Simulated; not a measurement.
Reaction (cleavage of the Si–B bond): `CB(F)[SiH2]F` + `[SiH3]P` → `F[SiH2]P[SiH3]` + `CBF`

Isolated molecules relaxed with PBE0-D4/def2-TZVP; ΔE leaves out vibrations. CCSD(T)/CBS adds triple-zeta CCSD(T) − MP2 to the extrapolated MP2 energy (def2 sets, frozen cores). This one scheme is used for every species. DFT in def2-TZVPP. Each species was taken in one conformer, which may not be the lowest.

```json
{"level": "PBE-D4", "ΔE (eV)": "-0.55"}
{"level": "r2SCAN-D4", "ΔE (eV)": "-0.59"}
{"level": "MP2/def2-QZVPP", "ΔE (eV)": "-0.69"}
{"level": "MP2/CBS(def2)", "ΔE (eV)": "-0.70"}
```

Problem. What does CCSD(T)/CBS give? (An estimate is asked.)

Solution. The program gave: -0.61 eV. The listed levels differ from it by 0.06, 0.02, -0.08, -0.09 eV.

Largest T1 diagnostic among the species: 0.013.

From PBE to PBE0 (25 % exact exchange), in def2-TZVPP and without D4, ΔE moves by −0.04 eV. The D4 term adds −0.05 eV with B3LYP and −0.03 eV with PBE0; it sums over pairs of atoms, weighted by their polarisabilities, and B3LYP, whose exchange is more repulsive, gets the larger term.

B3LYP here is the variant with VWN-RPA as its local correlation; programs differ in this.

CCSD(T)/CBS has its own doubt, a few kJ/mol and more with outer-core shells, so smaller differences from it don't rank the levels.

Wall-clock times of runs on species here (7 to 10 atoms): PBE0-D4/def2-TZVPP single point (4 runs), 1.7 to 6 s each on 2 to 4 threads; PBE0-D4/def2-TZVP vibrational analysis (3 runs), 48 s to 3.6 min each on 2 threads. They ran on various AMD EPYC, Arm Neoverse and Intel Xeon processors (where recorded). Some hosts were shared, and the program was a development build.
